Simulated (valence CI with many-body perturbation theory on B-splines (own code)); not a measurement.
Fr LVII: electric-dipole lines

Level of theory: configuration interaction combined with many-body perturbation theory (CI+MBPT): three valence electrons over a frozen Dirac-Fock core [Ar] 3d10, radial functions for each j: 11 s, 11 p, 9 d, 7 f, 5 g, 2 h, 1 i, with the one-electron correlation potential Σ1 (screened to all orders), the two-electron term Σ2, the three-electron term Σ3, Breit, model QED; selected single and double excitations, second order for the rest (own B-spline code, finite nucleus).

The last digits are not significant, and no measured levels were compared; by estimate large intervals hold to a few tenths of a per cent, small ones and those within an open d or f shell to about a per cent.

Lines 101 to 150 of 282 in falling wavelength, among levels below 1015.0 eV, chosen from the strongest by gf and those to the six lowest levels. Wavelengths and rates use the calculated energies. Electric multipoles are in the length gauge, E1 and E2 with the static RPA response of the core. Weak lines are less certain than strong ones. Lines between different terms over intervals too small for the method are left out, as are lines whose strength nearly cancels. The highest levels of a list are the least certain.

Levels are named by their leading jj configuration (3d3/2^4 stands for four electrons in 3d with j = 3/2), which in mixed levels can hold well under half, so a name can repeat and another be missing. Letters in brackets count levels of one name in rising energy.

```
λ vac (nm)                          Upper                       Lower   A (s⁻¹)  log gf  Branch %
     4.811     (4s 4p1/2 4f5/2) J=5/2 [b]  (4s 4p1/2 4d3/2) J=3/2 [b]  2.64e+11   -0.26      51.0
     4.809  (4p1/2 4p3/2 4d5/2) J=5/2 [b]       (4p1/2 4p3/2^2) J=5/2  1.53e+11   -0.50       5.5
     4.796     (4s 4p3/2 4d5/2) J=3/2 [b]          (4s 4p3/2^2) J=1/2  5.93e+11   -0.09      19.9
     4.795         (4s 4p1/2 4f5/2) J=3/2  (4s 4p1/2 4d3/2) J=3/2 [b]  1.15e+11   -0.80      18.7
     4.794     (4s 4p3/2 4d5/2) J=5/2 [b]          (4s 4p3/2^2) J=3/2  1.20e+12    0.39      35.2
     4.784     (4s 4p3/2 4d5/2) J=7/2 [a]          (4s 4p3/2^2) J=5/2  5.63e+11    0.19      53.0
     4.781  (4p1/2 4p3/2 4d5/2) J=5/2 [b]       (4p1/2 4p3/2^2) J=3/2  1.14e+12    0.37      40.8
     4.772     (4s 4p3/2 4d5/2) J=3/2 [a]          (4s 4p3/2^2) J=5/2  1.25e+11   -0.77      11.7
     4.748         (4s 4p1/2 4f5/2) J=3/2      (4s 4p1/2 4d3/2) J=1/2  3.48e+11   -0.33      56.9
     4.747             (4s^2 4f5/2) J=5/2          (4s^2 4d3/2) J=3/2  3.08e+11   -0.20      76.7
     4.730     (4s 4p1/2 4d5/2) J=5/2 [b]      (4s 4p1/2 4p3/2) J=5/2  1.41e+11   -0.55      24.3
     4.691         (4s 4p1/2 4d5/2) J=3/2      (4s 4p1/2 4p3/2) J=5/2  2.62e+10   -1.46       2.7
     4.600     (4s 4p3/2 4d5/2) J=7/2 [b]          (4s 4p3/2^2) J=5/2  7.38e+11    0.27      26.4
     4.577         (4s 4p1/2 4f5/2) J=7/2      (4s 4p1/2 4d3/2) J=5/2  3.95e+11    0.00      88.5
     4.574          (4p1/2^2 4f5/2) J=5/2       (4p1/2^2 4d3/2) J=3/2  5.02e+11   -0.03      70.5
     4.540     (4s 4p1/2 4d5/2) J=5/2 [b]  (4s 4p1/2 4p3/2) J=3/2 [a]  1.10e+10   -1.69       1.9
     4.539     (4s 4p1/2 4f5/2) J=5/2 [a]  (4s 4p1/2 4d3/2) J=3/2 [a]  4.81e+11   -0.05      88.1
     4.504         (4s 4p1/2 4d5/2) J=3/2  (4s 4p1/2 4p3/2) J=3/2 [a]  8.72e+10   -0.97       9.0
     4.482     (4s 4p1/2 4f5/2) J=5/2 [b]      (4s 4p1/2 4d3/2) J=5/2  1.19e+11   -0.67      22.9
     4.372     (4s 4p3/2 4d5/2) J=5/2 [b]          (4s 4p3/2^2) J=5/2  8.50e+10   -0.84       2.5
     4.032         (4s 4p3/2 4d3/2) J=7/2          (4s^2 4d5/2) J=5/2  5.32e+10   -0.98       1.9
     3.759             (4s^2 4f5/2) J=5/2  (4s 4p1/2 4p3/2) J=3/2 [b]  7.62e+10   -1.01      19.0
     3.597             (4s^2 4f5/2) J=5/2      (4s 4p1/2 4p3/2) J=5/2  1.10e+09   -2.89       0.3
     3.561     (4s 4p1/2 4p3/2) J=3/2 [a]          (4s^2 4p1/2) J=1/2  1.65e+10   -1.90      79.3
     3.537  (4p1/2 4p3/2 4d5/2) J=7/2 [a]  (4s 4p1/2 4d5/2) J=5/2 [b]  1.13e+11   -0.77       6.2
     3.526     (4s 4p3/2 4d5/2) J=5/2 [a]          (4s^2 4d5/2) J=5/2  4.69e+11   -0.28      47.7
     3.491             (4s 4p3/2^2) J=5/2          (4s^2 4p3/2) J=3/2  7.52e+11   -0.08     100.0
     3.486             (4s^2 4f5/2) J=5/2  (4s 4p1/2 4p3/2) J=3/2 [a]  3.72e+09   -2.39       0.9
     3.480  (4p1/2 4p3/2 4d5/2) J=3/2 [a]      (4s 4p1/2 4d5/2) J=3/2  9.54e+11   -0.16      48.2
     3.463  (4p1/2 4p3/2 4d5/2) J=7/2 [a]      (4s 4p1/2 4d5/2) J=7/2  1.15e+11   -0.78       6.3
     3.459          (4p1/2 4p3/2^2) J=3/2      (4s 4p1/2 4p3/2) J=1/2  1.40e+12    0.00      39.6
     3.456     (4s 4p3/2 4d5/2) J=7/2 [a]          (4s^2 4d5/2) J=5/2  3.18e+11   -0.34      29.9
     3.450     (4s 4p3/2 4d5/2) J=3/2 [a]          (4s^2 4d5/2) J=5/2  2.72e+11   -0.71      25.4
     3.445             (4s^2 4f7/2) J=7/2      (4s 4p1/2 4p3/2) J=5/2  9.84e+09   -1.85       3.0
     3.444  (4p1/2 4p3/2 4d5/2) J=5/2 [a]  (4s 4p1/2 4d5/2) J=5/2 [b]  9.46e+11    0.00      52.5
     3.436          (4p1/2 4p3/2^2) J=3/2  (4s 4p1/2 4p3/2) J=3/2 [b]  2.73e+11   -0.71       7.7
     3.423      (4p1/2 4p3/2 4d5/2) J=9/2      (4s 4p1/2 4d5/2) J=7/2  1.08e+12    0.28      93.9
     3.422          (4p1/2 4p3/2^2) J=5/2  (4s 4p1/2 4p3/2) J=3/2 [b]  1.30e+12    0.14      54.5
     3.407  (4p1/2 4p3/2 4d3/2) J=5/2 [a]      (4s 4p1/2 4d3/2) J=5/2  5.39e+11   -0.25      38.4
     3.389  (4p1/2 4p3/2 4d5/2) J=7/2 [a]  (4s 4p1/2 4d5/2) J=5/2 [a]  1.50e+12    0.32      83.0
     3.381  (4p1/2 4p3/2 4d3/2) J=3/2 [a]      (4s 4p1/2 4d3/2) J=5/2  3.71e+11   -0.59      19.0
     3.377                (4p3/2^3) J=3/2          (4s 4p3/2^2) J=3/2  3.79e+12    0.41      67.4
     3.373  (4p1/2 4p3/2 4d5/2) J=5/2 [a]      (4s 4p1/2 4d5/2) J=7/2  3.19e+11   -0.49      17.7
     3.365     (4s 4p3/2 4d3/2) J=3/2 [b]          (4s^2 4d3/2) J=3/2  1.58e+12    0.03      31.5
     3.362  (4p1/2 4p3/2 4d3/2) J=3/2 [b]  (4s 4p1/2 4d3/2) J=3/2 [b]  3.88e+11   -0.58       7.6
     3.359     (4s 4p3/2 4d5/2) J=7/2 [b]          (4s^2 4d5/2) J=5/2  2.06e+12    0.44      73.6
     3.355          (4p1/2 4p3/2^2) J=1/2      (4s 4p1/2 4p3/2) J=1/2  5.87e+11   -0.70      21.8
     3.344  (4p1/2 4p3/2 4d5/2) J=5/2 [b]      (4s 4p1/2 4d5/2) J=3/2  5.27e+11   -0.28      18.9
     3.342  (4p1/2 4p3/2 4d3/2) J=5/2 [b]  (4s 4p1/2 4d3/2) J=3/2 [b]  1.66e+12    0.22      33.5
     3.339                (4p3/2^3) J=3/2          (4s 4p3/2^2) J=1/2  9.93e+11   -0.18      17.6
```

The run behind this needed 3.6 min on one thread of Intel Xeon Platinum 8259CL (Skylake/Cascade Lake). The host was shared with other jobs, which can slow a run.
